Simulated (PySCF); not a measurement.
The PySCF input:
```python
from pyscf import gto, scf, dft

mol = gto.M(
    atom='''
As    0.00000000    0.00000000    0.00000000
''',
    basis='6-31g*',
    spin=3,
    verbose=4,
)

mf = dft.UKS(mol)
mf.xc = 'pbe'
mf.kernel()
```

Task: What HOMO energy does PBE/6-31G* give?

Result: -5.90 eV

Task: Estimate the number of basis functions that PBE/6-31G* returns for this input.

Result: 32

Task: Estimate the total energy that PBE/6-31G* returns for this input.

Result: -2235.1850 Eh

These values belong to the state on which the SCF converged, which isn't shown to be the lowest.
